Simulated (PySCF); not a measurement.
B(H)(Me)2(PH3) (C₂H₁₀BP), SMILES CBC.P (of its parts, which are bonded in the computed structure), neutral, multiplicity 1.

Coordinates come from a B3LYP-D3(BJ)/def2-SVP optimisation. The structure was generated by enumeration; whether it is a known compound was not checked.

Two levels are set side by side: PBE/def2-TZVP (PySCF) and r2SCAN/def2-TZVP (PySCF). Same geometry, gas phase. Differences are taken from unrounded values.

```
quantity                     r2SCAN    PBE  PBE minus r2SCAN
---------------------------  ------  -----  ----------------
orbital gap (eV)               6.52   5.94             -0.58
highest occupied level (eV)   -6.80  -6.54              0.26
lowest empty level (eV)       -0.28  -0.60             -0.32
dipole moment (D)              3.47   3.36             -0.10
mean polarisability (bohr³)    71.3   73.1               1.8
```

Rough cost on one machine, each run with all the roots and properties that it gave: r2SCAN against PBE about 4 times.
